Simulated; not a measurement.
Results of a calculation; reference values are marked as such.
Zr3+, 37 electrons, occupied as [Kr] 4d0.75 4f0.25 (fractional occupations, a model configuration). Code: a radial shooting solver on a logarithmic mesh with Libxc functionals. Model: scalar-relativistic Kohn-Sham, BLYP, spin-polarised, spherical densities, finite nucleus; open shells are filled with parallel spins first (spin-orbit coupling, left out, can overturn this in heavy ions); Fermi nuclear charge, rms radius 4.2694 fm.

Normalised radial functions P(r) = r R(r), r in bohr:

```
   r/bohr * 4s up, o 4p up (the largest magnitude, 1.03, reaches the edge; | marks zero, & curves that meet)
 0.002624                             o *
 0.003528                             o *
 0.004743                             o  *
 0.006377                             o   *
 0.008573                             o   *
  0.01153                             |o   *
   0.0155                             |o    *
  0.02083                             | o   *
  0.02801                             |  o *
  0.03766                             |  * o
  0.05063                            *|      o
  0.06753                        *    |       o
   0.0908                    *        |       o
   0.1221                    *        |     o
   0.1641                         *   |o
   0.2207                      o      |    *
   0.2967                o            |            *
   0.3989                 o           |            *
   0.5363                           o |*
    0.721             *               |           o
   0.9694  *                          |                       o
    1.303    *                        |                        o
    1.752              *              |                 o
    2.337                       *     |        o
    3.142                            *|  o
    4.224                             &
     5.68                             &
    7.636                             &
    10.27                             &
     13.8                             &
```

4s up: eigenvalue -83.160 eV, 3 radial nodes at r = 0.0471, 0.190, 0.550 bohr, <r> = 1.20 bohr, 90 % of the charge inside 1.75 bohr. 4p up: eigenvalue -60.717 eV, 2 radial nodes at r = 0.170, 0.564 bohr, <r> = 1.34 bohr, 90 % of the charge inside 1.98 bohr.

Timing: the calculation behind this took 0.19 s of wall time on one thread (processor not recorded).
